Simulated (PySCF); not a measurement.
## Two-component Hartree-Fock for Pu⁸⁵⁺ (plutonium, charge +85)

Start: [He] 2s2 2p5; 2p1/2 filled at m_j = +1/2; 2p3/2 filled at m_j = -3/2, -1/2, +1/2, +3/2. Calculated with PySCF 2.14 in an even-tempered Gaussian basis (16 s from 84 bohr⁻², ratio 2.4; 14 p from 110 bohr⁻², ratio 2.4; 5 d from 370 bohr⁻², ratio 2.6; 4 f from 550 bohr⁻², ratio 2.6): generalised Hartree-Fock with the X2C-1e Hamiltonian and a Gaussian nucleus; one run each with spin-orbit coupling (SO) screened by Boettger's factors, then bare. This is a chosen level, not necessarily the ground level.

```json
{"spinor shell": "1s1/2", "electrons": "2", "ε, screened SO (eV)": "-132172.8", "ε, bare SO (eV)": "-132172.3", "weight of nominal j (bare SO)": "1.000", "rms radius, bare SO (bohr)": "0.0147"}
{"spinor shell": "2s1/2", "electrons": "2", "ε, screened SO (eV)": "-32075.1", "ε, bare SO (eV)": "-32075.1", "weight of nominal j (bare SO)": "1.000", "rms radius, bare SO (bohr)": "0.0587"}
{"spinor shell": "2p1/2", "electrons": "1", "ε, screened SO (eV)": "-31474.4", "ε, bare SO (eV)": "-31572.7", "weight of nominal j (bare SO)": "1.000", "rms radius, bare SO (bohr)": "0.0487"}
{"spinor shell": "2p3/2", "electrons": "4", "ε, screened SO (eV)": "-27001.9", "ε, bare SO (eV)": "-26979.9", "weight of nominal j (bare SO)": "1.000", "rms radius, bare SO (bohr)": "0.0582"}
```

```tsv
quantity	screened SO	bare SO
E (hartree)	-17960.64408	-17960.99642
M_J	1/2	1/2
⟨J²⟩	0.750	0.750
⟨L²⟩	2.054	2.056
⟨S²⟩	0.804	0.806
```

Each row is a mean over spinors that exchange with the open shell spreads.

Breit and QED terms are absent; they matter most for the inner s and p1/2 levels.

Densities and radii are taken from the X2C orbitals without a picture-change correction, which distorts them close to the nucleus.
